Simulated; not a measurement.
Input:

Input:
```yaml
crystal:
  periodic: [false, false, false]
  atoms:
    - {symbol: B, position_ang: [-0.81529244, 0.05062749, 0.12459122]}
    - {symbol: N, position_ang: [0.70866285, -0.07591415, -0.00727392]}
    - {symbol: H, position_ang: [-1.43644041, -0.13852978, -0.96916970]}
    - {symbol: H, position_ang: [-1.31670471, 0.94637580, -0.62650059]}
    - {symbol: H, position_ang: [-1.41064413, -0.19461223, 1.10905927]}
    - {symbol: H, position_ang: [1.02090447, -1.06805327, 0.19048835]}
    - {symbol: H, position_ang: [1.19861233, 0.54212873, 0.69906683]}
    - {symbol: H, position_ang: [1.06009472, 0.19095240, -0.97498284]}
basis:
  gaussian:
    orbitals: def2-TZVPD
hamiltonian:
  xc: {name: LC-wPBE}
magnetization: {spin_polarized: true, initial_magnetization: 2}
output: {forces: true}
```

Problem. What final total energy does it print?

Solution. -82.99984 Eh (LC-wPBE/def2-TZVPD). This is the unrestricted triplet of ammonia borane, BH₃NH₃ (⟨S²⟩ = 2.005), at the given distorted geometry, not the molecule's singlet ground state. The basis has 128 functions.
